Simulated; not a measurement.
A set of 12 reactions (group exchange), with CCSD(T)/CBS values in kJ/mol:

```tsv
reaction	ΔE
`CN([SiH3])[SiH2]Cl` + CH₄ → `C[SiH2]N(C)[SiH3]` + HCl	116.7
`S[SiH2][SiH2][GeH3]` + `C=CN(C)C` → `CN(C)[SiH2]S` + `C=C[SiH2][GeH3]`	-71.8
`N#COCO` + `BO` → `OBCO` + `N#CO`	-50.2
`C[SiH](N)Cl` + `[AlH3]` → `C[SiH](N)[AlH2]` + HCl	130.0
`[BH2][GeH]1[O]C[O]1` + `B[CH2][AlH2]` → `B[CH](B)[AlH2]` + `C1[O][GeH2][O]1`	-68.3
`CC(C)(C)C[Si](C)(F)F` + `CCCCC` → `CCCCCC(C)(C)C` + `C[Si](C)(F)F`	-11.6
`C[Si](Cl)(Cl)I` + `CCCO` → `Cl[SiH](Cl)I` + `CCCOC`	99.5
`OB1[SiH2]C1[SiH3]` + CH₄ → `CC1[SiH2]B1O` + SiH₄	88.2
`OBCCBr` + `FC[SiH3]` → `FC[SiH2]CBr` + `CBO`	-38.7
`B[AsH]N` + CH₃OH → `B[AsH]CO` + NH₃	-15.9
`Cl[BH][GaH2]` + SiH₄ → `[SiH3][BH][GaH2]` + HCl	101.1
`NC[SiH2]P` + `C[O][GaH2]` → `P[SiH2][GaH2]` + `COCN`	79.8
```

Isolated molecules relaxed with PBE0-D4/def2-TZVP; ΔE leaves out vibrations. CCSD(T)/CBS adds triple-zeta CCSD(T) − MP2 to the extrapolated MP2 energy (def2 sets, frozen cores). This one scheme is used for every species. Functionals use def2-TZVPP. B3LYP here is the variant with VWN-RPA as its local correlation; programs differ in this. Elements past krypton have def2 core potentials. For As, Br, Ga, Ge, I outer-core shells are correlated without core-valence functions, which leaves a few kJ/mol of doubt a bond. Scalar relativity is left out up to krypton. Each species was taken in one conformer, which may not be the lowest. Close contacts that the SMILES don't draw, and that count in the energies: H···Al 2.01 Å in `B[CH](B)[AlH2]`.

Task: Give the mean, mean absolute and largest difference (level minus CCSD(T)/CBS, kJ/mol) for: PBE-D4, PBE0-D4, B3LYP-D4, ωB97X-V, B2PLYP, PBE, HF/def2-TZVPP, MP2/def2-TZVPP, SCS-MP2/def2-TZVPP, CCSD/def2-TZVPP, CCSD(T)/def2-TZVPP, MP2/def2-QZVPP, SCS-MP2/def2-QZVPP, MP2/CBS(def2). (Best estimate.)

Result: the program gave:
| level | mean | mean absolute | largest |
| --- | --- | --- | --- |
| PBE-D4 | -1.8 | 8.0 | 28.9 |
| PBE0-D4 | -1.3 | 5.9 | 22.2 |
| B3LYP-D4 | 1.5 | 4.4 | 8.1 |
| ωB97X-V | 0.8 | 3.5 | 7.7 |
| B2PLYP | 2.0 | 4.1 | 7.4 |
| PBE | -1.8 | 8.5 | 28.1 |
| HF/def2-TZVPP | 5.1 | 13.2 | 32.3 |
| MP2/def2-TZVPP | 2.1 | 4.4 | 9.6 |
| SCS-MP2/def2-TZVPP | 2.3 | 4.8 | 9.9 |
| CCSD/def2-TZVPP | -0.3 | 2.9 | 7.4 |
| CCSD(T)/def2-TZVPP | -0.5 | 2.2 | 5.0 |
| MP2/def2-QZVPP | 2.4 | 5.1 | 10.7 |
| SCS-MP2/def2-QZVPP | 2.6 | 4.6 | 9.4 |
| MP2/CBS(def2) | 2.6 | 5.7 | 11.7 |

The largest T1 diagnostic in the set is 0.015, for `C[O][GaH2]` (customary mark 0.02).

CCSD(T)/CBS is a level of theory with its own doubt, and the functionals carry their triple-zeta basis error, so these figures describe this set and don't rank the functionals.

Wall-clock times of runs on species here (2 to 29 atoms): PBE-D4/def2-TZVPP single point (44 runs), 0.25 to 15 s each on 2 to 6 threads, plus one NVIDIA H100 GPU for 4 of the runs; wB97X-V/def2-TZVPP single point (44 runs), 0.6 to 15 s each on 2 to 6 threads, plus one NVIDIA H100 GPU for 4 of the runs; MP2/def2-QZVPP single point (35 runs), 4 to 48 s each on 2 to 6 threads, plus one NVIDIA H100 GPU for 5 of the runs; CCSD(T)/def2-TZVPP single point (44 runs), 0.25 s to 14 min each on 2 to 6 threads, plus one NVIDIA H100 GPU for 7 of the runs. They ran on various AMD EPYC, Arm Neoverse and Intel Xeon processors (where recorded). Some hosts and some GPUs were shared, and the program was a development build.
